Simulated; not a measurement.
Reactions of BClGaH3S (`B[S][GaH][Cl]`).

Gas-phase electronic energies from the program, PBE0-D4/def2-TZVP geometries. CCSD(T)/CBS is the MP2 limit (def2-TZVPP, def2-QZVPP) plus CCSD(T) − MP2 in def2-TZVPP, frozen cores. This one scheme is used for every species, atoms too. Functionals use def2-TZVPP. Open shells (•) are unrestricted, without spin–orbit coupling. Spin–orbit coupling would lower the free atoms: a little for B, Cl, S; clearly for Ga. For Ga, Ge, Se outer-core shells are correlated without core-valence functions, so the limit isn't a true one: a few kJ/mol of doubt a bond, and 10 to 20 or more in all where bonds break to atoms. Scalar relativity is left out up to krypton. One conformer a species, not always the lowest.

```tsv
reaction	r2SCAN-D4 (kJ/mol)
`B[S][GaH][Cl]` + `[SiH3][SiH2][SiH3]` → `B[SiH2][SiH2][SiH3]` + `[SH][GaH][Cl]`	99
`B[S][GaH][Cl]` + `[SiH3][SeH]` → `[SiH3][Se][GaH][Cl]` + `BS`	-32
`B[S][GaH][Cl]` + `CCNC` → `CC[N](C)[GaH][Cl]` + `BS`	32
`B[S][GaH][Cl]` + CH₃SH → `C[S][GaH][Cl]` + `BS`	-17
`B[S][GaH][Cl]` + SiH₄ → `B[S][GaH][SiH3]` + HCl	105
`B[S][GaH][Cl]` + `BC[SiH3]` → `BC(B)[SiH3]` + `[SH][GaH][Cl]`	51
`B[S][GaH][Cl]` + `CNCF` → `BN(C)CF` + `[SH][GaH][Cl]`	-55
`B[S][GaH][Cl]` + `O[SiH3]` → `B[SiH2]O` + `[SH][GaH][Cl]`	114
`B[S][GaH][Cl]` + `C=C[CH2][GeH3]` → `C=[CH][GaH][Cl]` + `BS[CH2][GeH3]`	100
`B[S][GaH][Cl]` → B• + Cl• + Ga• + 3 H• + S•	2151
```

Q: Give the CCSD(T)/CBS values in the same order. (An estimate is asked.)

A: the program gave: 101, -32, 27, -14, 103, 51, -58, 114, 96, 2118 kJ/mol.

Largest T1 diagnostic: 0.015, for `BS`.

Wall-clock times of runs on species here (2 to 15 atoms): PBE0-D4/def2-TZVPP single point (23 runs), 0.2 to 11 s each on 2 to 4 threads, plus one NVIDIA H100 GPU for one of the runs; PBE0-D4/def2-TZVP vibrational analysis (20 runs), 1.5 s to 4.6 min each on 2 to 4 threads, plus one NVIDIA H100 GPU for 2 of the runs. They ran on various AMD EPYC, Arm Neoverse and Intel Xeon processors (where recorded). Some hosts and some GPUs were shared, and the program was a development build.
